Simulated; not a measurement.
Fm33+, 67 electrons, occupied as [Kr] 4d10 4f14 5s2 5p5 (the NIST ground configuration).

Calculated with a radial shooting solver on a logarithmic mesh with Libxc functionals: scalar-relativistic Kohn-Sham, PBEsol, spin-polarised, spherical densities, finite nucleus; open shells are filled with parallel spins first (spin-orbit coupling, left out, can overturn this in heavy ions); Fermi nuclear charge, rms radius 5.89 fm (estimated from 0.836 A^(1/3) + 0.57 fm).

Energy parts (hartree):
| part | energy |
|---|---|
| total | -34196.1464 |
| kinetic | 41880.7664 |
| electron-nucleus | -85499.4621 |
| Hartree | 9923.1675 |
| exchange-correlation | -500.6182 |

Orbitals (lengths in bohr, moments of r in powers of bohr; <r^-3> diverges for s and p1/2):
orbital,occ.,eigenvalue (hartree),<r^2>,<r^-3>,<1/r>,<r>
1s up,1,-5275.148,0.0002051,-,143.7,0.01200
1s down,1,-5275.132,0.0002051,-,143.7,0.01200
2s up,1,-1049.782,0.003027,-,33.94,0.05033
2s down,1,-1049.774,0.003027,-,33.94,0.05033
2p up,3,-851.4675,0.002843,68320,26.91,0.04811
2p down,3,-851.4550,0.002843,68320,26.91,0.04811
3s up,1,-299.1639,0.01939,-,12.41,0.1300
3s down,1,-299.1538,0.01939,-,12.41,0.1300
3p up,3,-245.0868,0.02154,17190,10.47,0.1362
3p down,3,-245.0759,0.02154,17190,10.47,0.1362
3d up,5,-204.1650,0.01806,1758,9.610,0.1244
3d down,5,-204.1546,0.01806,1758,9.610,0.1244
4s up,1,-105.6844,0.08689,-,5.481,0.2776
4s down,1,-105.6685,0.08688,-,5.481,0.2776
4p up,3,-87.89799,0.1032,4820,4.719,0.3017
4p down,3,-87.88084,0.1032,4820,4.719,0.3016
4d up,5,-72.19413,0.1101,461.1,4.275,0.3099
4d down,5,-72.17491,0.1101,461.3,4.276,0.3098
4f up,7,-56.46502,0.1011,108.3,3.956,0.2962
4f down,7,-56.44549,0.1010,108.4,3.958,0.2960
5s up,1,-49.21174,0.3159,-,2.715,0.5326
5s down,1,-49.12611,0.3157,-,2.718,0.5323
5p up,3,-42.73000,0.3792,1564,2.397,0.5827
5p down,2,-42.63737,0.3792,1566,2.398,0.5827

The highest occupied level is 5p down at -1160.2 eV. Summed over all electrons, <r^2> = 6.209 bohr^2, which gives a Langevin (diamagnetic) susceptibility term of -4.92 x 10^-6 cm^3/mol. For comparison, the ionisation energy in NIST's Atomic Spectra Database is 1150 eV (theoretical). In exact Kohn-Sham theory the highest level is minus the ionisation energy, but local and semilocal functionals leave it too shallow, through self-interaction and a potential that decays too fast; potentials with the right tail come closer. The density falls to 0.001 e/bohr^3 at r = 1.33 bohr. The electron density at the nucleus is 1.366e+07 e/bohr^3 (large components only). The spin density at the nucleus is -54.28 e/bohr^3 (1s -24.34, 2s 7.85, 3s 7.99, 4s 2.42, 5s -48.20). Spin moment in Bohr magnetons: 1.

Cost: the calculation behind this took 0.26 s of wall time on one thread (processor not recorded).
